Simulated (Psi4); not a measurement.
CH$_{3}$AlF$_{2}$, singlet, geometry from GFN2-xTB of the parent state (such geometries of metal compounds can be far from the true shape).

The Psi4 input:
```
memory 2 GB

molecule {
0 1
Al    0.16582743    0.13326291    0.00530415
C    -1.49424149   -1.15936547   -0.06057599
H    -1.15408154   -1.98388762   -0.70042866
H    -2.28282133   -0.52474443   -0.48523813
H    -1.63358931   -1.45251016    0.98807008
F    -0.15547099    1.61363510   -0.57832043
F     1.47549151   -0.59308873    0.63299806
}

set {
  basis def2-sv(p)
}

energy('pbe0')
print_variables()
```

Estimate the number of basis functions that PBE0/def2-SV(P) (Psi4) returns for this input.

66

What nuclear repulsion energy does PBE0/def2-SV(P) give?

154.3038 Eh

Predict the dipole moment from PBE0/def2-SV(P).

0.25 D

Give the total energy at the level PBE0/def2-SV(P).

-481.538250 Ha
